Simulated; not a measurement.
Consider the formal exchange of groups at the Al–Zn bond: `[NH2][Zn][AlH][Cl]` + `CSCF` → `C[S][AlH][Cl]` + `[NH2][Zn][CH2]F`.

Computed with an electronic-structure code on PBE0-D4/def2-TZVP structures; ΔE is electronic, products minus reactants. CCSD(T)/CBS is the MP2 limit (def2-TZVPP, def2-QZVPP) plus CCSD(T) − MP2 in def2-TZVPP, frozen cores. DFT in def2-TZVPP. Scalar relativity is left out up to krypton. One conformer a species, not always the lowest.

CCSD(T)/CBS gives -16.5 kcal/mol.

Problem. Another level gave -14.9 kcal/mol. Which?
A. r2SCAN/def2-TZVPP
B. LDA (SPW92)/def2-TZVPP
C. SCS-MP2/def2-TZVPP
D. BLYP/def2-TZVPP

Solution. D. BLYP -14.9, r2SCAN -15.9, SCS-MP2/def2-TZVPP -17.3, LDA (SPW92) -13.7 kcal/mol.

Problem. What do rigid-rotor, harmonic-oscillator terms from PBE0-D4/def2-TZVP frequencies (298.15 K, 1 bar) make of the CCSD(T)/CBS value? (An estimate is asked.)

Solution. Computed: ΔZPE = -0.4 kcal/mol, ΔH = -16.9 kcal/mol, ΔS = -2 J/(mol·K), ΔG = -16.8 kcal/mol.

Largest T1 diagnostic among the species: 0.015.

Leaving LDA and LC-ωPBE aside and taking each functional with its dispersion term where it has one, the values, not all of them listed here, spread over 2.1 kcal/mol, from B2PLYP to revPBE-D4. In def2-TZVPP, CCSD(T) changes the Hartree–Fock value by −2.5 kcal/mol (the triples alone add −0.2 kcal/mol) and MP2 by −4.5 kcal/mol.

Wall-clock times of runs on species here (7 to 9 atoms): revPBE-D4/def2-TZVPP single point (4 runs), 1.9 to 2.6 s each; LC-wPBE/def2-TZVPP single point (3 runs), 2.9 to 3.5 s each; PBE0-D4/def2-TZVP relaxation (4 runs), 25 s to 2.4 min each; PBE0-D4/def2-TZVP vibrational analysis (4 runs), 1.8 to 2.3 min each. They ran on 2 threads of Arm Neoverse V1 or Arm Neoverse V2 (where recorded). Some hosts were shared, and the program was a development build.
